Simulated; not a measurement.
Exchange energies: the exact (Fock) value of the Kohn-Sham orbitals and density-functional approximations, as 100 (|E| - |E exact|)/|E exact|, negative where the magnitude is too small. Species: Be3+ 1s1; Ru3+ [Kr] 4d5. Calculated with a radial shooting solver on a logarithmic mesh with Libxc functionals: non-relativistic Kohn-Sham, exchange-only B88, spin-polarised, spherical densities, point nucleus. Every spin shell is full or empty, so the densities are truly spherical. Functionals are evaluated on that one density, not self-consistently.

| functional | Be3+ | Ru3+ |
|---|---|---|
| exact (hartree) | -1.24519 | -128.318 |
| LDA | -14.18 | -5.17 |
| B88 | -0.78 | 0.00 |
| PBE | -1.99 | -0.47 |
| PBEsol | -6.26 | -2.41 |
| RPBE | -0.31 | -0.24 |
| PW91 | -1.70 | -0.04 |
| PW86 | -0.25 | -0.15 |
| WC | -3.96 | -0.95 |
| SOGGA | -6.48 | -2.43 |
| G96 | -0.34 | +0.31 |
| APBE | -0.45 | +0.31 |
| SCAN | +0.05 | +0.19 |
| MS2 | +0.07 | -0.55 |
| Tao-Mo | +0.07 | -0.79 |
| TASK | +0.05 | -2.31 |

Cost: of two timed runs behind this, the shorter took 0.1 s of wall time and the longer 0.28 s, on one thread (processor not recorded).
